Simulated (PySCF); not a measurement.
A series of related compounds: SMILES [O]=[Nb+]1234([Cl])([Cl])<-[cH]5[cH]->1[cH]->2[cH-]->3[cH]->45, C5H5Cl2NbO; SMILES [O]=[Nb+]1234([F])([F])<-[cH]5[cH]->1[cH]->2[cH-]->3[cH]->45, C5H5F2NbO; `[CH3][Nb+]1234([CH3])(=[O])<-[cH]5[cH]->1[cH]->2[cH-]->3[cH]->45`, C7H11NbO.

How the numbers were obtained: shieldings: GIAO KT2/pcSseg-1 (def2-TZVP on Nb), PBE0-D3(BJ)/def2-SVP geometry, in PySCF (scalar relativity only through the core potential, a single conformation, gas phase, fast rotation and ring inversion assumed for equivalent nuclei).

Referencing at the same level of theory: H2O for 17O.

Task: How does the 17O shift change along the series?

Result: 
```csv
compound,change,δ (ppm),HOMO–LUMO gap (eV)
NbCpOCl2,base,919.9,3.04
NbCpOF2,ligand: Cl to F,880.0,3.69
NbCpOMe2,ligand: Cl to Me,845.1,3.33
```

Nb is described by an effective core potential, so it has no shielding of its own here; spin–orbit effects on the atoms bonded to it, which can be large, are absent, and the values of these neighbours are rough. The averaged C atoms aren't alike in the static structure (σ from 65 to 81 ppm); the average presumes fast exchange among these sites.

Timing: 3 timed runs behind this (KT2/pcSseg-1 Nb:def2-TZVP NMR shielding; inputs of 14 to 20 atoms) took 2.3 to 2.4 min of wall time each, on one thread of various Arm Neoverse and Intel Xeon processors. The hosts were shared with other jobs, which can slow a run.
